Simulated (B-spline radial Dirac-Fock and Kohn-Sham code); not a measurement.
## Core and valence levels of No⁸⁸⁺

System: nobelium as No⁸⁸⁺, [Ne] 3s2 3p2; nuclear rms radius 5.8989 fm (A = 259).

Level of theory: ΔSCF Dirac-Fock with Breit, self-energy and vacuum polarisation, finite nucleus, configuration average; a radial atomic solver. The model has no electron correlation. Energies are counted from the vacuum level.

All terms are in eV, carry their sign (relaxation lowers the binding energy) and add up to the binding energy; ⟨r⟩ is the mean radius of the orbital in the initial state.

| subshell | −ε (Koopmans) | relaxation | Breit | self-energy | vacuum polarisation | binding energy | ⟨r⟩ (bohr) |
| --- | --- | --- | --- | --- | --- | --- | --- |
| K (1s) | 159601.8 | -38.94 | -676.08 | -529.23 | 155.66 | 158513.2 | 0.012 |
| L1 (2s) | 38230.5 | -6.70 | -86.36 | -95.91 | 27.68 | 38069.2 | 0.047 |
| L2 (2p1/2) | 37366.1 | -10.64 | -144.53 | -15.06 | 4.94 | 37200.8 | 0.038 |
| L3 (2p3/2) | 30724.3 | -6.20 | -65.48 | -9.98 | -0.62 | 30642.1 | 0.049 |
| M1 (3s) | 15301.6 | -0.65 | -22.05 | -25.75 | 7.50 | 15260.6 | 0.118 |
| M2,3 (3p) | 13803.2 | -0.63 | -22.41 | -4.15 | 0.42 | 13776.4 | 0.126 |

For the deepest level, K (1s), the Breit terms make up -0.427 % of the binding energy, QED -0.236 % and orbital relaxation -0.025 %.

Spin-orbit splittings: 2p 6558.7 eV.

Going to the tabulated ground configuration of the next ion removes an electron from M2,3 (3p), computed at 13776.4 eV. NIST lists 15000 ± 300 eV as the ionisation energy of this species (theoretical), +1223.60 eV from the computed value. Where a p, d or f shell is open in either ion the computed value averages over both j values and all terms, while the table refers to the lowest levels; that difference holds spin-orbit splitting (largest in heavy or highly charged ions), term energies where several electrons share open shells, and correlation, and it can reach 10 % or more.
